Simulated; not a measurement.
Problem. Charge is removed step by step from the 4d (averaged over the sub-levels emptied) level of La3+, starting from [Xe]. Method: Dirac Kohn-Sham, PBE, spin-unpolarised, spherical densities, point nucleus; computed with a radial shooting solver on a logarithmic mesh with Libxc functionals. At the starting occupation the eigenvalue is -126.99 eV. Estimate the energy to remove one whole electron from this level, the eigenvalue at the end, and how far E(n) bends from a straight line.

Solution. Delta-SCF 138.25 eV; final eigenvalue -149.70 eV; the deviation from the straight line is -2.840 eV at 0.5 electron removed, the largest on the grid computed. Slater's transition state (half an electron removed) gives 138.20 eV. Integrating minus the eigenvalue over the occupation (Janak's theorem) gives 138.25 eV. The mean slope of the eigenvalue, de/dn, is 22.7 eV per electron.

Run times: 11 timed runs behind this took 0.14 s of wall time each, on one thread (processor not recorded).
